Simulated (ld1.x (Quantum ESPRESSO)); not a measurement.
**Configuration tests for Hf (ultrasoft)**

```json
{
 "Element": "Hf (Z = 72)",
 "Generator": "ld1.x (Quantum ESPRESSO) 7.5",
 "Type": "ultrasoft",
 "Functional": "PBE",
 "Relativity": "scalar-relativistic",
 "Frozen core": "[Kr] 4d10 4f14",
 "Valence charge": "12",
 "Reference configuration": "5s2 5p6 5d2 6s2 6p0",
 "Partial waves": "5s (bound): rcut 1.85, rcutus 2.15 bohr; 6s (bound): rcut 1.85, rcutus 2.15 bohr; 5p (bound): rcut 1.90, rcutus 2.00 bohr; 6p (bound, empty): rcut 1.90, rcutus 2.00 bohr; 5d (bound): rcut 1.60, rcutus 1.95 bohr; 5d channel at 0.9 Ry: rcut 1.60, rcutus 1.95 bohr",
 "Local potential": "all-electron potential smoothed inside 1.90 bohr (lloc = -1)",
 "Core correction": "a·sin(br)/r model core inside 1.00 bohr",
 "Augmentation charge": "PSQ, inside the norm-conserving radii"
}
```

Energies are relative to the spin-unpolarised reference configuration 5s2 5p6 5d2 6s2 6p0; without spin polarisation the order of configurations can differ from experiment. Not all tests gave a result: test run stopped at test 6 of 7 (negative rho).

Its overlap operator is not positive definite in a basis up to 400 Ry (lowest eigenvalue p -0.31, d -4.51), so the file is unfit for use: the generalised eigenproblem breaks down once the basis is large enough, and its test numbers describe a broken file.

```tsv
valence configuration	charge	ΔE all-electron (eV)	error AE − PS (meV)
5s2 5p6 5d2 6s1 6p0	+1	7.976	-5.2
5s2 5p6 5d2 6s0 6p0	+2	22.156	-22
5s2 5p6 5d1 6s0 6p0	+3	43.950	-79
5s2 5p6 5d0 6s0 6p0	+4	76.803	-272
5s2 5p6 5d2 6s0 6p1	+1	12.655	-23
```

Levels in the configuration 5s2 5p6 5d0 6s0 6p0:

```tsv
level	all-electron (eV)	pseudo (eV)
5s	-107.868	-108.676
5p	-75.705	-76.275
```

The ghost test of this file was not conclusive.

The run behind this took 2.4 s on one thread (processor not recorded).
